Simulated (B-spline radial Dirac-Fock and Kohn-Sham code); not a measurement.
Level of theory: configuration-average Dirac-Fock orbitals; an atomic code on a B-spline grid.

**Question.** This computed X-ray form factor belongs to an atom or ion in its tabulated ground configuration. Which?

```
sin θ/λ (Å⁻¹)      f₀
         0.08  40.946
         0.15  40.812
         0.23  40.560
         0.35  39.993
         0.66  37.601
         0.81  36.061
         1.24  30.919
         2.88  16.122
         5.43   7.992
```

**Answer.** Mt⁶⁸⁺, with 41 electrons in [Kr] 4d5. f₀ tends to the number of electrons as s goes to zero, which the first rows give only roughly, and the rate of fall reflects the nuclear charge, 109.

**Question.** This computed X-ray form factor belongs to an atom or ion in its tabulated ground configuration. Which?

| sin θ/λ (Å⁻¹) | f₀ |
| --- | --- |
| 0.05 | 76.515 |
| 0.1 | 75.106 |
| 0.2 | 70.068 |
| 0.25 | 66.830 |
| 0.3 | 63.386 |
| 0.45 | 53.361 |
| 1 | 31.365 |
| 1.2 | 26.413 |
| 3 | 10.891 |

**Answer.** Po⁷⁺, with 77 electrons in [Xe] 4f14 5d9. f₀ tends to the number of electrons as s goes to zero, which the first rows give only roughly, and the rate of fall reflects the nuclear charge, 84.
